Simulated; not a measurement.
Reaction (formal exchange of groups at the Si–C bond): `CCC([SiH3])Cl` + `S[CH2][GaH2]` → `[SiH3][CH](S)[GaH2]` + `CCCCl`

Computed with an electronic-structure code on PBE0-D4/def2-TZVP structures; ΔE is electronic, products minus reactants. CCSD(T)/CBS adds triple-zeta CCSD(T) − MP2 to the extrapolated MP2 energy (def2 sets, frozen cores). DFT in def2-TZVPP. For Ga outer-core shells are correlated without core-valence functions, which leaves a few kJ/mol of doubt a bond. Scalar relativity is left out up to krypton. Each species was taken in one conformer, which may not be the lowest. Close contacts that the SMILES don't draw, and that count in the energies: Ga···S 2.62 Å in `S[CH2][GaH2]`; Ga···S 2.58 Å in `[SiH3][CH](S)[GaH2]`.

Problem. Is it downhill or uphill in electronic energy at CCSD(T)/CBS, and by how much? (Best estimate.)

Solution. The calculation gave: Downhill: ΔE = -22.1 kJ/mol.

Problem. What do these levels give: r2SCAN-D4, BHLYP-D4, ωB97M-V, CCSD/def2-SVP, HF/def2-TZVPP, CCSD/def2-TZVPP? (Estimate.)

Solution. The calculation gave: r2SCAN-D4 -20.5, BHLYP-D4 -22.9, ωB97M-V -19.1, CCSD/def2-SVP -19.1, HF/def2-TZVPP -21.5, CCSD/def2-TZVPP -21.1 kJ/mol.

Problem. What do rigid-rotor, harmonic-oscillator terms from PBE0-D4/def2-TZVP frequencies (298.15 K, 1 bar) make of the CCSD(T)/CBS value? (An estimate is asked.)

Solution. Computed: ΔZPE = +2.0 kJ/mol, ΔH = -20.2 kJ/mol, ΔS = 1 J/(mol·K), ΔG = -20.5 kJ/mol.

Largest T1 diagnostic among the species: 0.013.

Leaving LDA and LC-ωPBE aside and taking each functional with its dispersion term where it has one, the values, not all of them listed here, spread over 4.4 kJ/mol, from BHLYP-D4 to BLYP-D4. At CCSD(T), def2-SVP lies +3.1 kJ/mol from the extrapolated value and def2-TZVPP +1.0 kJ/mol.

Wall times of runs on species here (8 to 14 atoms): BLYP-D4/def2-TZVPP single point (4 runs), 1.4 to 3 s each; BHLYP-D4/def2-TZVPP single point (4 runs), 2.5 to 4.5 s each; CCSD(T)/def2-SVP single point (4 runs), 3.2 to 8.5 s each; B97M-V/def2-TZVPP single point (4 runs), 5 to 14 s each; PBE0-D4/def2-TZVP relaxation (4 runs), 22 to 30 s each; CCSD(T)/def2-TZVPP single point (4 runs), 45 s to 14 min each. They ran on 2 to 4 threads of various Arm Neoverse and Intel Xeon processors. The hosts were shared, and the program was a development build.
